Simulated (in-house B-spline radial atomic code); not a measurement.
The outermost shell (largest non-relativistic mean radius) with and without relativity; Dirac values are averaged over j. Computed with a B-spline radial code for spherical atoms: non-relativistic Hartree-Fock and Dirac-Hartree-Fock, averages of the configuration (point nuclei without relativity, finite nuclei with it).

For ions that NIST doesn't list, the configuration is carried over from the isoelectronic series.

```tsv
ion	configuration	outermost shell	radius non-relativistic (bohr)	radius Dirac (bohr)	radius change (%)	level non-relativistic (eV)	level Dirac (eV)	spin-orbit splitting (eV)
Mg5+	[He] 2s2 2p3	2s	0.62852	0.62704	-0.23578	-212.355	-212.85	-
Ge5+	[Ar] 3d9	3d	0.67721	0.67931	0.30999	-120.534	-119.8	0.68021
Cd5+	[Kr] 4d7	?	?	?	?	?	?	?
Db5+	[Rn] 5f14	?	?	?	?	?	?	?
Cn5+	[Rn] 5f14 6d5 7s2	7s	2.4167	1.9974	-17.353	-53.482	-66.077	-
```

(1) Fill in the row of Cd5+.

(2) Fill in the row of Db5+.

Answers

(1) outermost shell: 4d; radius non-relativistic (bohr): 1.1056; radius Dirac (bohr): 1.1119; radius change (%): 0.56978; level non-relativistic (eV): -90.505; level Dirac (eV): -89.549; spin-orbit splitting (eV): 0.90408.

(2) outermost shell: 6p; radius non-relativistic (bohr): 1.469; radius Dirac (bohr): 1.3531; radius change (%): -7.8949; level non-relativistic (eV): -90.168; level Dirac (eV): -99.534; spin-orbit splitting (eV): 26.215.

Timing: 10 timed runs behind this took 0.02 to 2.1 s of wall time each (median 0.39 s), on one thread (processor not recorded).
